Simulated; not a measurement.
```yaml
crystal:
  periodic: [false, false, false]
  atoms:
    - {symbol: C, position_ang: [-0.664364, -0.693927, 1.171633]}
    - {symbol: S, position_ang: [0.637874, 0.579796, 1.139339]}
    - {symbol: In, position_ang: [0.880493, 0.905871, -1.173674]}
    - {symbol: Cl, position_ang: [-0.440057, -0.331937, -2.622719]}
    - {symbol: Cl, position_ang: [2.357542, 2.387196, -2.140833]}
    - {symbol: H, position_ang: [-0.345335, -1.606271, 0.671822]}
    - {symbol: H, position_ang: [-0.836504, -0.908620, 2.226516]}
    - {symbol: H, position_ang: [-1.589660, -0.332108, 0.727916]}
basis:
  gaussian: {orbitals: def2-TZVP, fitting: {mean_field: cc-pVTZ-jkfit}}
magnetization: {spin_polarized: true, initial_magnetization: 1}
hamiltonian: {xc: {name: PBE0-DH}, pseudopotentials: {relativity: scalar}}
accuracy: high
```

```sh
$ dft run in.yaml --threads 4 --pin off --events-out ev --progress --plain --max-ram 10444MiB
```

How does the program answer? (Estimate.)

The program gave: The program refused the input.
```
Error: a molecule whose nuclei and cores have a total charge of 80 cannot have a net charge of 0 together with 1 unpaired electrons
```
